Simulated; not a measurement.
Reaction (germylene formation by 1,1-elimination): `C[S][GeH]([NH2])[F]` → `C[S][Ge][F]` + NH₃

Calculated with an electronic-structure code (gas phase, PBE0-D4/def2-TZVP geometries, no zero-point term in ΔE). CCSD(T)/CBS adds triple-zeta CCSD(T) − MP2 to the extrapolated MP2 energy (def2 sets, frozen cores). This one scheme is used for every species. Functionals use def2-TZVPP. B3LYP here is the variant with VWN-RPA as its local correlation; programs differ in this. For Ge outer-core shells are correlated without core-valence functions, which leaves a few kJ/mol of doubt a bond. Scalar relativity is left out up to krypton. One conformer a species, not always the lowest.

CCSD(T)/CBS gives +60.3 kJ/mol.

(1) Another level gave +76.3 kJ/mol. Which?
A. PBE/def2-TZVPP
B. SCS-MP2/def2-TZVPP
C. B3LYP/def2-TZVPP
D. PBE-D4/def2-TZVPP

Largest T1 diagnostic among the species: 0.015.

## Answers

(1) B. SCS-MP2/def2-TZVPP 76.3, PBE 29.5, PBE-D4 37.4, B3LYP 23.5 kJ/mol.

The D4 term adds +12.4 kJ/mol with B3LYP and +6.9 kJ/mol with PBE0; it sums over pairs of atoms, weighted by their polarisabilities, and B3LYP, whose exchange is more repulsive, gets the larger term. From PBE to PBE0 (25 % exact exchange), in def2-TZVPP and without D4, ΔE moves by +24.5 kJ/mol.

CCSD(T)/CBS has its own doubt, a few kJ/mol and more with outer-core shells, so smaller differences from it don't rank the levels.

Wall times of runs on species here (4 to 11 atoms): PBE-D4/def2-TZVPP single point (3 runs), 1.1 to 5 s each; PBE0-D4/def2-TZVP vibrational analysis (2 runs), 7.5 to 48 s each. They ran on 2 to 4 threads of AMD EPYC 7R13 or Intel Xeon Platinum 8488C. The hosts were shared with other jobs. The program was a development build.
